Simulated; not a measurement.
Gas-phase electronic energies from the program, PBE0-D4/def2-TZVP geometries. CBS: MP2 limit from def2 TZ/QZ plus the TZ coupled-cluster correction, frozen cores. This one scheme is used for every species. DFT in def2-TZVPP. B3LYP here is the variant with VWN-RPA as its local correlation; programs differ in this. Each species was taken in one conformer, which may not be the lowest.

Consider the ligand exchange at a B–C bond: `CB(C)CO` + H₂S → `CB(C)S` + CH₃OH.

```tsv
level	ΔE (kJ/mol)	difference from CCSD(T)/CBS
PBE-D4	-90.4	-0.7
PBE0-D4	-90.3	-0.6
B3LYP-D4	-89.0	0.7
ωB97M-V	-84.8	4.9
B2PLYP	-91.6	-1.9
PBE	-90.9	-1.2
r2SCAN	-90.4	-0.7
PBE0	-90.8	-1.1
HF/def2-TZVPP	-90.2	-0.5
MP2/def2-TZVPP	-95.1	-5.4
SCS-MP2/def2-TZVPP	-93.5	-3.8
CCSD/def2-TZVPP	-87.8	1.9
CCSD(T)/def2-TZVPP	-89.7	0.0
HF/def2-QZVPP	-89.5	0.2
MP2/def2-QZVPP	-94.9	-5.2
HF/CBS(def2)	-89.4	0.3
CCSD(T)/CBS	-89.7	0
```

Largest T1 diagnostic among the species: 0.012.

CCSD(T)/CBS has its own doubt, a few kJ/mol and more with outer-core shells, so smaller differences from it don't rank the levels.

Wall-clock times of runs on species here (3 to 14 atoms): PBE-D4/def2-TZVPP single point (4 runs), 0.2 to 4.4 s each; CCSD(T)/def2-TZVPP single point (4 runs), 0.3 s to 6.5 min each. They ran on 2 to 4 threads of Arm Neoverse N1 (where recorded). Some hosts were shared, so the times are rough. The program was a development build.
